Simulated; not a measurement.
Consider the substitution at a C–C bond: `CC(F)C1=C[SiH2]1` + H₂Te → `CC(F)[TeH]` + `C1=C[SiH2]1`.

Gas-phase electronic energies from the program, PBE0-D4/def2-TZVP geometries. CCSD(T)/CBS adds triple-zeta CCSD(T) − MP2 to the extrapolated MP2 energy (def2 sets, frozen cores). DFT in def2-TZVPP. Elements past krypton have def2 core potentials. For Te outer-core shells are correlated without core-valence functions, which leaves a few kJ/mol of doubt a bond. Each species was taken in one conformer, which may not be the lowest.

| level | ΔE (kcal/mol) |
| --- | --- |
| PBE0-D4 | 8.5 |
| MP2/CBS(def2) | 6.1 |

Problem. What does CCSD(T)/CBS give? (Best estimate.)

Solution. The program gave: +6.6 kcal/mol. The listed levels differ from it by 1.9, -0.5 kcal/mol.

Largest T1 diagnostic among the species: 0.013.

In def2-TZVPP, CCSD(T) changes the Hartree–Fock value by −2.2 kcal/mol (the triples alone add −0.5 kcal/mol) and MP2 changes it by −2.6 kcal/mol. From PBE to PBE0 (25 % exact exchange), in def2-TZVPP and without D4, ΔE moves by +1.3 kcal/mol.

CCSD(T)/CBS has its own doubt, a few kJ/mol and more with outer-core shells, so smaller differences from it don't rank the levels.

Wall-clock times of runs on species here (3 to 13 atoms): PBE0-D4/def2-TZVPP single point (4 runs), 0.25 to 5.5 s each; CCSD(T)/def2-TZVPP single point (4 runs), 0.75 s to 8.1 min each. They ran on 2 to 4 threads of various AMD EPYC and Intel Xeon processors (where recorded). Some hosts were shared, and the program was a development build.
